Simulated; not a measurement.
Total energies of (BeTe)2 ring (Be2Te2) from the program at CCSD(T)/def2-TZVPP, gas phase (1 Eh = 27.2114 eV = 2625.5 kJ/mol). The reference geometry is relaxed at PBE0-D4/def2-TZVP.

```
atom    x (Å)    y (Å)    z (Å)
 Be1   0.0658   0.1026  -1.0338
 Te2  -1.9380   0.5310  -0.0706
 Be3  -0.0658  -0.1026   1.0338
 Te4   1.9380  -0.5310   0.0706
```

```json
{"state": "charge 0 singlet", "geometry": "reference", "energy (Eh)": "-564.42142"}
{"state": "charge 1 doublet", "geometry": "reference", "energy (Eh)": "-564.12806"}
{"state": "free Be atom (singlet)", "geometry": "–", "energy (Eh)": "-14.64910"}
{"state": "free Te atom (triplet)", "geometry": "–", "energy (Eh)": "-267.40610"}
```

In the def2 sets Te takes a core potential; there is no spin–orbit coupling. Correlated methods freeze 8 core orbitals; core or outer-core shells of Te are correlated, in sets that lack core-valence functions.

Problem. Work out the vertical ionisation energy to the doublet.

Solution. E(charge 1 doublet) − E(charge 0 singlet) = -564.12806 − (-564.42142) = 0.29336 Eh = 7.98 eV.

Problem. What is the binding energy per atom against free atoms?

Solution. Atoms: 2 × (-14.64910) + 2 × (-267.40610) = -564.11040 Eh. Binding: -564.11040 − (-564.42142) = 0.31102 Eh = 8.46 eV, or 2.12 eV for each of 4 atoms (no zero-point energy, no counterpoise term).

At CCSD(T)/def2-TZVPP the charge 1 doublet is spin-contaminated (final ⟨S²⟩ up to 0.92, 0.75 for a pure state).

Cost: of two timed runs behind this (CCSD(T)/def2-TZVPP single point; inputs of 4 atoms), the shorter took 6.5 s of wall time and the longer 24 s, on 4 threads of Arm Neoverse V1. Launch command: `dft run in.yaml --threads 4 --pin off --events-out ev --progress --plain --max-ram 3916MiB`. The hosts were shared, so the times are rough. The program was a development build.
